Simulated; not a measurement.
Ca+, 19 electrons, occupied as [Ar] 4p1 (not the ground configuration).

Method: Dirac Kohn-Sham, SOGGA, spin-unpolarised, spherical densities, finite nucleus; open shells fill j = l - 1/2 first; Fermi nuclear charge, rms radius 3.4776 fm; computed with a radial shooting solver on a logarithmic mesh with Libxc functionals.

Energy parts (hartree):
part                       energy
total                  -678.99657
kinetic                 684.33588
electron-nucleus      -1609.08464
Hartree                 280.54545
exchange-correlation    -34.79326

Orbitals (lengths in bohr, moments of r in powers of bohr; r(90%) holds 90 % of the orbital's charge):
1s1/2: occ. 2; eigenvalue (hartree) -145.2159; <r> 0.07691; r(90%) 0.137; small-component weight 5.10e-03
2s1/2: occ. 2; eigenvalue (hartree) -15.50191; <r> 0.3645; r(90%) 0.568; small-component weight 8.55e-04
2p1/2: occ. 2; eigenvalue (hartree) -12.67752; <r> 0.3263; r(90%) 0.539; small-component weight 8.34e-04
2p3/2: occ. 4; eigenvalue (hartree) -12.54228; <r> 0.3288; r(90%) 0.542; small-component weight 8.27e-04
3s1/2: occ. 2; eigenvalue (hartree) -2.02294; <r> 1.154; r(90%) 1.73; small-component weight 1.66e-04
3p1/2: occ. 2; eigenvalue (hartree) -1.33157; <r> 1.258; r(90%) 1.94; small-component weight 1.39e-04
3p3/2: occ. 4; eigenvalue (hartree) -1.31733; <r> 1.266; r(90%) 1.95; small-component weight 1.38e-04
4p1/2: occ. 1; eigenvalue (hartree) -0.23668; <r> 4.399; r(90%) 6.45; small-component weight 1.52e-05
4p3/2: occ. 0; eigenvalue (hartree) -0.23560; <r> 4.416; r(90%) 6.47; small-component weight 1.52e-05

The highest occupied level is 4p1/2 at -6.441 eV. Summed over all electrons, <r^2> = 37.36 bohr^2, which gives a Langevin (diamagnetic) susceptibility term of -29.6 x 10^-6 cm^3/mol. The density falls to 0.001 e/bohr^3 at r = 4.55 bohr. The electron density at the nucleus is 6143 e/bohr^3.

Cost: the calculation behind this took 0.11 s (wall time) on one thread (processor not recorded).
